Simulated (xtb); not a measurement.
xtb was given this input:
```
$ xtb mol.xyz --gfn 0 --uhf 1 --gbsa toluene --json

# file mol.xyz
9

F      2.75303862     0.84141409     0.27355721
C      1.86621234    -0.12970003     0.44673461
F      2.38997822    -1.05521826     1.23957711
C      0.66828368    -0.14622884    -0.03593613
C     -0.54593179    -0.20717033    -0.61192545
F     -0.67920932    -0.79433365    -1.81482069
C     -1.71329410     0.29617516    -0.06241471
F     -2.89647638     0.23277077    -0.63157634
F     -1.75084455     0.89998307     1.10895717
```

**Question.** Give the total energy at the level GFN0-xTB with GBSA(toluene) (xtb).

**Answer.** -27.626980 Ha. The solvation free energy reported for this run is zero, so this energy shouldn't be used to judge the effect of toluene.

**Question.** Give the partial charges in atom order at the level GFN0-xTB with GBSA(toluene).

**Answer.** F1 -0.23, C2 0.62, F3 -0.23, C4 -0.24, C5 0.26, F6 -0.20, C7 0.45, F8 -0.22, F9 -0.22
